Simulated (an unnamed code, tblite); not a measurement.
Cost and result up the ladder for the cluster Ge3C4 (7 atoms). Total charge 0; singlet. Geometry: PBE0-D4/def2-SVP.

```xyz
7

Ge    0.2852   -1.9759    0.8560
Ge   -0.0740    1.8859   -1.0750
Ge   -0.9791    0.4162    1.0158
C    -0.7372   -1.1131   -0.6722
C    -0.8429    0.0127   -1.2353
C     1.1217    0.9503    0.2742
C     1.2263   -0.1761    0.8364
```

The unnamed code on 4 threads of Arm Neoverse V2 on a shared host; xTB runs through tblite. Times are rough, summed over both states, and most runs start from the orbitals of an earlier one. B2PLYP/def2-TZVP serves as the yardstick here, not as an exact answer. The other state is a triplet at its own geometry.

The xTB rows come from tblite. Correlated methods freeze 31 core orbitals; core or outer-core shells of Ge are correlated, in sets that lack core-valence functions. At PBE0-D4/def2-TZVP a singlet of charge 0 lies 1.91 eV below the triplet, each at its own geometry. The structure comes from a short search, and lower isomers may exist.

Run but left out: HF/STO-3G (singlet: restricted singlet, unstable in another Hartree–Fock run and untested here); HF/def2-TZVP (singlet: restricted singlet, unstable towards broken spin symmetry).

Correlated methods converge slowly with the basis.

xTB has no spin-polarisation term.

| level | functions | wall time | triplet − singlet (eV) | difference from B2PLYP/def2-TZVP (eV) | remarks |
| --- | --- | --- | --- | --- | --- |
| GFN1-xTB | 43 | – | 2.56 | 0.56 | – |
| GFN2-xTB | 43 | – | 2.20 | 0.21 | – |
| LDA (SPW92)/def2-TZVP | 268 | 6.4 s | 1.98 | -0.02 | – |
| PBE-D4/def2-TZVP (with forces) | 268 | 13 s | 1.85 | -0.14 | – |
| PBE0-D4/def2-TZVP | 268 | 29 s | 1.91 | -0.09 | – |
| r2SCAN-D4/def2-TZVP | 268 | 30 s | 1.75 | -0.24 | – |
| MP2/def2-TZVP | 268 | 35 s | 2.41 | 0.42 | restricted SCF unstable (singlet) |
| B2PLYP/def2-TZVP | 268 | 42 s | 1.99 | 0.00 | – |
